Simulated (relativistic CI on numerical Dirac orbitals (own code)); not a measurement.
Radial Dirac CI calculation of Ho VII: levels, rates and radial parameters.

Command:

```sh
python run_levels.py task.json out
```

Input:

```
atom Ho  Z=67  charge=6  electrons=61
nucleus A=165  rms_radius_fm=5.2022
hamiltonian dirac-coulomb  breit=on  qed=on  c_scale=1
orbitals kli  potential=per-configuration
slater_scale 1
correlation none
mixing on
configurations
  [Kr] 4d10 4f9 5s2 5p4
end
```

Hardware: one thread of Neoverse-V1, on a shared host. Rates were computed among at most 200 levels.

Problem. How large is the problem, and how long does it take?

Solution. 2858 determinants at the lowest M give 2858 levels; 16 SCF iterations in all; about 6.5 s of CPU and 0.17 GiB at the peak.
